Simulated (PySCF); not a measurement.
Molecule: DMI[e] (SMILES CN1CCN(C)C1=O).

Numbering as in the mapped SMILES `[CH3:1][N:2]1[CH2:3][CH2:4][N:5]([CH3:6])[C:7]1=[O:8]` (H(Xn): hydrogen on atom n).

Geometry PBE0-D3(BJ)/def2-SVP throughout; GIAO in PySCF, gas phase, one conformer, non-relativistic; equivalent atoms averaged; basis pcSseg-1.

For orientation, B97-2 gives these absolute shieldings σ: C7 25.7, C3/C4 137.6, C1/C6 152.6, N2/N5 172.8, O8 59.3, H(C3)/H(C4) 28.42, H(C1)/H(C6) 28.66 ppm.

A run gave: C7 10.0, C3/C4 124.2, C1/C6 139.5, N2/N5 154.6, O8 43.7, H(C3)/H(C4) 28.69, H(C1)/H(C6) 28.89 ppm (absolute shieldings σ).

Task: Which functional was used in that run?
A. BLYP
B. B97-D
C. mPW1PW91
D. WP04

Result: D. C7 tells them apart best: WP04 gives 10.0, BLYP gives 17.9, mPW1PW91 gives 22.3, B97-D gives 26.3 ppm.

Cost: 5 timed runs behind this (inputs of 18 atoms) needed 19 to 38 s of wall time each (median 23 s), on one thread (processor not recorded).
